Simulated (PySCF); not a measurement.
# Finite-field polarisability of Pd⁺ (palladium, charge +1)

[Kr] 4d9, 2D determinant. Calculation: PySCF 2.14, in def2-QZVPPD with the def2 core potential (28 electrons) (7s5p4d4f2g, 88 functions); a scalar-relativistic core potential. Frozen: 4s2 4p6. Energy changes in a uniform field (μhartree):

```json
{"axis": "x", "F (au)": "0.0045", "HF": "-98.420", "MP2": "-107.172", "CCSD": "-104.571", "CCSD(T)": "-106.999"}
{"axis": "x", "F (au)": "0.009", "HF": "-394.056", "MP2": "-429.451", "CCSD": "-418.972", "CCSD(T)": "-428.767"}
{"axis": "z", "F (au)": "0.0043", "HF": "-98.421", "MP2": "-107.197", "CCSD": "-104.387", "CCSD(T)": "-107.043"}
{"axis": "z", "F (au)": "0.0086", "HF": "-393.869", "MP2": "-429.038", "CCSD": "-417.778", "CCSD(T)": "-428.431"}
```

By symmetry the remaining axis equals x.

Question: Derive α along x at CCSD(T) from the two fields.

Answer: With ΔE = −αF²/2 − γF⁴/24, α = −(16 ΔE(F) − ΔE(2F))/(6F²) = 10.56 bohr³.

Question: And the mean polarisability at each level?

Answer: The components xx, yy, zz at CCSD(T) are 10.56, 10.56, 11.58, the third axis being equal by symmetry to one of the two computed. Means: HF 10.03, MP2 10.92, CCSD 10.64, CCSD(T) 10.90 bohr³.
